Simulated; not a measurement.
The gradient vanishes at this geometry of C4H6S, reached from a start meant as C4H6S (point group Cs).

```xyz
11

C      1.8678    -0.5417     0.0000
C      1.1921     0.6221     0.0000
C     -0.2515     0.8263     0.0002
C     -1.1891    -0.1445    -0.0005
S     -2.9086     0.1897    -0.0020
H      1.3694    -1.5134     0.0004
H      1.7787     1.5461    -0.0001
H      2.9572    -0.5543     0.0000
H     -0.5857     1.8684     0.0009
H     -0.9137    -1.2004    -0.0010
H     -3.3164    -1.0985     0.0022
```
Charge 0, spin multiplicity 1.

**Question.** Minimum or saddle, according to PBE-D3(BJ)/def2-TZVP, restricted?

**Answer.** First-order saddle, 108i cm⁻¹. Vibrational wavenumbers (cm⁻¹): 108i, 108, 176, 219, 312, 533 (the lowest ones). The lowest imaginary mode moves mainly H11, H6, H10, H7. Stepping along it and relaxing lowers the energy by 0.52 kcal/mol: the bonds are kept (that point against this one: another conformation, C–C–C–C torsions 28° against 0°), and the point group is then C1 (minimum). The finite-difference Hessian keeps the D3 coordination weights fixed. The ring of the intended structure (SMILES CC1=C[C@H]1S) opened from the flat start, giving this buta-1,3-diene-1-thiol (C=C/C=C/S); the intended structure lies 25.0 kcal/mol above the twisted C1 minimum at this level.
